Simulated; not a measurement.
Results of a calculation; reference values are marked as such.
Question: Ds, configuration [Rn] 5f14 6d9 7s1 (a chosen configuration; the ground configuration is not known). Code: a radial shooting solver on a logarithmic mesh with Libxc functionals. Model: Dirac Kohn-Sham, exchange-only LDA, spin-unpolarised, spherical densities, point nucleus; open shells fill j = l - 1/2 first. Some entries of the table are withheld. Estimate them.

| orbital | occ. | eigenvalue (hartree) | <r^2> (bohr^2) |
|---|---|---|---|
| 1s1/2 | 2 | -6738.005 | 0.0001483 |
| 2s1/2 | 2 | -1356.891 | 0.002118 |
| 2p1/2 | 2 | (1) | 0.001385 |
| 2p3/2 | 4 | (2) | 0.002538 |
| 3s1/2 | 2 | -361.0777 | 0.01400 |
| 3p1/2 | 2 | -341.8945 | 0.01232 |
| 3p3/2 | 4 | -254.9470 | 0.01832 |
| 3d3/2 | 4 | -227.7224 | 0.01343 |
| 3d5/2 | 6 | -212.6009 | 0.01495 |
| 4s1/2 | 2 | -101.7003 | 0.06316 |
| 4p1/2 | 2 | -92.73745 | 0.06170 |
| 4p3/2 | 4 | -68.14882 | 0.08615 |
| 4d3/2 | 4 | -55.00010 | 0.08203 |
| 4d5/2 | 6 | -50.97609 | 0.08902 |
| 4f5/2 | 6 | -33.68262 | 0.07679 |
| 4f7/2 | 8 | -32.50793 | 0.07987 |
| 5s1/2 | 2 | -25.66015 | 0.2461 |
| 5p1/2 | 2 | (3) | 0.2575 |
| 5p3/2 | 4 | (4) | 0.3575 |
| 5d3/2 | 4 | -9.38498 | (5) |
| 5d5/2 | 6 | -8.39690 | (6) |
| 6s1/2 | 2 | -4.30906 | 1.058 |
| 6p1/2 | 2 | (7) | 1.237 |
| 5f5/2 | 6 | (8) | 0.6507 |
| 5f7/2 | 8 | (9) | 0.6848 |
| 6p3/2 | 4 | (10) | 1.900 |
| 7s1/2 | 1 | -0.26812 | 8.123 |
| 6d3/2 | 4 | (11) | 4.077 |
| 6d5/2 | 5 | (12) | 5.136 |
| 7p1/2 | 0 | -0.05988 | 17.23 |
| 7p3/2 | 0 | -0.00605 | 62.09 |

Answer: 
(1) 2p1/2 eigenvalue (hartree): -1313.624
(2) 2p3/2 eigenvalue (hartree): -952.6651
(3) 5p1/2 eigenvalue (hartree): -21.77234
(4) 5p3/2 eigenvalue (hartree): -14.81299
(5) 5d3/2 <r^2> (bohr^2): 0.4081
(6) 5d5/2 <r^2> (bohr^2): 0.4445
(7) 6p1/2 eigenvalue (hartree): -2.97580
(8) 5f5/2 eigenvalue (hartree): -2.06951
(9) 5f7/2 eigenvalue (hartree): -1.87267
(10) 6p3/2 eigenvalue (hartree): -1.62117
(11) 6d3/2 eigenvalue (hartree): -0.22902
(12) 6d5/2 eigenvalue (hartree): -0.14145

Timing: the run behind this needed 0.24 s on one thread (processor not recorded).
